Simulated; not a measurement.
Ideal-gas functions of H₆NSbSi (`N[SiH2][SbH2]`) at 600 K and 1 bar, from a frequency run at PBE0-D4/def2-TZVP.

Molar mass 169.9 g/mol, point group C1 (symmetry number 1), electronic degeneracy 1, moments of inertia 37.351, 287.568, 312.132 u Å². Harmonic wavenumbers (cm⁻¹, unscaled): 75, 135, 206, 311, 380, 394, 533, 582, 676, 796, 826, 853, 908, 961, 1581, 1946, 1960, 2169, 2215, 3598, 3692.

Use S(trans) = R[1.5 ln M + 2.5 ln T − 1.1517]; rotational temperatures θ = 24.2544 K / I; S(rot) = R[ln(√π/σ · √(T³/θAθBθC)) + 1.5]; for each mode x = 1.438777 ν̃/T, S = R[x/(eˣ − 1) − ln(1 − e⁻ˣ)] and H = RT x/(eˣ − 1); 1 cm⁻¹ = 0.0119627 kJ/mol; R = 8.31446 J/(mol·K).

Q: By hand: the entropy, in J/(mol·K).

A: Translation 187.4. Rotation: θ = 0.6494, 0.0843, 0.0777 K, giving 119.7. Vibration, mode by mode: 22.59, 17.73, 14.26, 10.94, 9.37, 9.09, 6.82, 6.19, 5.15, 4.10, 3.87, 3.68, 3.31, 3.00, 0.92, 0.45, 0.43, 0.29, 0.26, 0.01, 0.01, in all 122.5. Electronic 0.0. Sum 429.6 J/(mol·K).

Q: By hand: H − E and G − E in kJ/mol, counted from the electronic energy.

A: Zero-point energy ½ × 24797 × 0.0119627 = 148.3; thermal vibration 37.4; translation, rotation and pV give 4 RT = 20.0. H − E = 205.7 kJ/mol, and G − E = 205.7 − 600 × 429.6/1000 = -52.1 kJ/mol.

Vibration gives 29 % of the entropy, 40.3 J/(mol·K) of it from the modes under 150 cm⁻¹: soft modes count most, and the harmonic formula is weakest for them. The sum counts one conformer and one mirror image; others add a mixing term.

Wall times of runs on this molecule (9 atoms): PBE0-D4/def2-TZVP relaxation, 36 s; PBE0-D4/def2-TZVP vibrational analysis, 2.5 min. They ran on 2 threads of Arm Neoverse V1. The hosts were shared with other jobs. The program was a development build.
